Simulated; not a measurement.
Task: The mean radii <r> (bohr) of the occupied orbitals of an atom or ion are listed with their occupations. Calculated with a radial shooting solver on a logarithmic mesh with Libxc functionals: non-relativistic Kohn-Sham, PBE, spin-polarised, spherical densities, point nucleus.

| orbital | occ. | <r> |
|---|---|---|
| 1s up | 1 | 0.01527 |
| 1s down | 1 | 0.01527 |
| 2s up | 1 | 0.06364 |
| 2s down | 1 | 0.06363 |
| 2p up | 3 | 0.05361 |
| 2p down | 3 | 0.05361 |
| 3s up | 1 | 0.1550 |
| 3s down | 1 | 0.1548 |
| 3p up | 3 | 0.1465 |
| 3p down | 3 | 0.1464 |
| 3d up | 5 | 0.1264 |
| 3d down | 5 | 0.1263 |
| 4s up | 1 | 0.2983 |
| 4s down | 1 | 0.2986 |
| 4p up | 3 | 0.2930 |
| 4p down | 1 | 0.2932 |
| 4d up | 3 | 0.2790 |
| 5d up | 2 | 0.4850 |

Name the element and its charge. Open shells, if any, are filled with parallel spins first.

Result: Z = 99, einsteinium, charge +60: Es60+ in [Ar] 3d10 4s2 4p4 4d3 5d2. The 1s radius gives Z: for a bare nucleus <r> = 1.5/Z, 0.01515 bohr for Z = 99, and screening makes it slightly larger (0.01527 here). The occupations add up to 39, and the charge is Z minus that.

Time and hardware: the run behind this took 0.15 s of wall time on one thread of Arm Neoverse V2. The host was shared, so the time is rough.
